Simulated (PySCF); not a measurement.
Species: RuCp(CO)2(NCO), C8H5NO3Ru (singlet state).
SMILES: `O=C=[N][Ru+]1234(<-[C-]#[O+])(<-[C-]#[O+])<-[cH]5[cH]->1[cH]->2[cH-]->3[cH]->45`

Computed, not measured: PySCF, TDDFT PBE0/def2-SVPD, vertical, gas phase, core orbitals frozen in the response, def2 core potentials past Kr. Geometry: PBE0-D3(BJ)/def2-SVP; no solvent, vibrations or thermal averaging. Spin–orbit coupling is left out.

| state | E (eV) | E (hartree) | f | main configurations (H = HOMO, L = LUMO) |
| --- | --- | --- | --- | --- |
| S1 | 3.25 | 0.1195 | 0.0005 | H→L (94%) |
| S2 | 3.74 | 0.1375 | 0.012 | H→L+1 (94%) |
| S3 | 3.82 | 0.1404 | 0.026 | H-1→L (79%), H-2→L (14%) |
| S4 | 4.24 | 0.1559 | 0.0003 | H-1→L+1 (88%) |
| S5 | 4.38 | 0.1610 | 0.0034 | H→L+2 (95%) |
| S6 | 4.57 | 0.1679 | 0.0000 | H→L+3 (94%) |
| S7 | 4.79 | 0.1761 | 0.0058 | H→L+4 (47%), H→L+5 (32%), H-2→L (14%) |
| S8 | 4.87 | 0.1788 | 0.059 | H-2→L (57%), H-1→L (12%), H→L+4 (11%) |
| S9 | 4.91 | 0.1805 | 0.0009 | H-1→L+2 (51%), H→L+5 (23%), H→L+4 (17%) |
| S10 | 4.98 | 0.1829 | 0.0011 | H-2→L+1 (82%) |

Triplets (Tamm–Dancoff): T1 2.85 eV, H→L (92%); T2 3.27 eV, H-1→L (74%), H→L+1 (9%), H-2→L (9%); T3 3.38 eV, H→L+1 (76%), H-1→L (10%); T4 3.96 eV, H-1→L+1 (70%), H-2→L+1 (13%).

The lowest singlet comes at 381 nm (314 kJ/mol) in the visible; it is very weak; its leading configuration is HOMO→LUMO (94%). The most intense listed level is S8 at 4.87 eV (255 nm, f = 0.059), 1.61 eV above S1. For S1 the Löwdin share of ruthenium is 22% in HOMO and 47% in LUMO; for S8 the Löwdin share of ruthenium is 42% in HOMO-2 and 47% in LUMO. Weighted by f, the mean energy of these states is 4.47 eV. The listed states span 1.72 eV, and the widest gap between neighbours is 0.49 eV (S1 to S2). Orbital energies (eV): HOMO-3 -8.44, HOMO-2 -7.98, HOMO-1 -6.97, HOMO -6.46, LUMO -1.53, LUMO+1 -1.36, LUMO+2 -0.79. S1 lies in the visible range (380 to 750 nm), at 381 nm, f = 0.0005; light of that wavelength is violet, and its complementary colour is yellow-green; a Tamm–Dancoff triplet lies at 434 nm, without intensity as long as spin–orbit coupling is left out. Singlets were solved by full linear response, triplets in the Tamm–Dancoff approximation.

Time: 8.0 min wall, 7.0 min CPU (grids of density and orbitals included); peak memory 1.6 GiB. Hardware: one thread of an Intel Xeon at 2.50 GHz, on a shared host.
